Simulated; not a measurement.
All-electron atom: Sn3+ in [Kr] 4d10 5s1. Calculated with a radial shooting solver on a logarithmic mesh with Libxc functionals: Dirac Kohn-Sham, AM05, spin-unpolarised, spherical densities, point nucleus.

Unscreened Slater integrals over Kohn-Sham orbitals (eV). Large and small components are both included.

\begin{tabular}{lr}
integral & value \\ \hline
F0(5s1/2,5s1/2) & 11.596 \\
F0(5s1/2,4d5/2) & 14.032 \\
G2(5s1/2,4d5/2) & 2.0783 \\
F0(5s1/2,4d3/2) & 14.059 \\
G2(5s1/2,4d3/2) & 2.0132 \\
F0(5s1/2,4p3/2) & 14.415 \\
G1(5s1/2,4p3/2) & 1.0548 \\
F0(4d5/2,4d5/2) & 22.661 \\
F2(4d5/2,4d5/2) & 11.374 \\
F4(4d5/2,4d5/2) & 7.4870 \\
F0(4d5/2,4d3/2) & 22.798 \\
F2(4d5/2,4d3/2) & 11.441 \\
G2(4d5/2,4d3/2) & 11.432 \\
G4(4d5/2,4d3/2) & 7.5266 \\
F0(4d5/2,4p3/2) & 24.694 \\
F2(4d5/2,4p3/2) & 12.393 \\
G1(4d5/2,4p3/2) & 15.738 \\
G3(4d5/2,4p3/2) & 9.6793 \\
F0(4d3/2,4d3/2) & 22.938 \\
F2(4d3/2,4d3/2) & 11.511 \\
F0(4d3/2,4p3/2) & 24.872 \\
F2(4d3/2,4p3/2) & 12.515 \\
G1(4d3/2,4p3/2) & 15.914 \\
G3(4d3/2,4p3/2) & 9.7938 \\
F0(4p3/2,4p3/2) & 27.362 \\
F2(4p3/2,4p3/2) & 14.327 \\
\end{tabular}

Timing: the calculation behind this took 0.12 s (wall time) on one thread (processor not recorded).
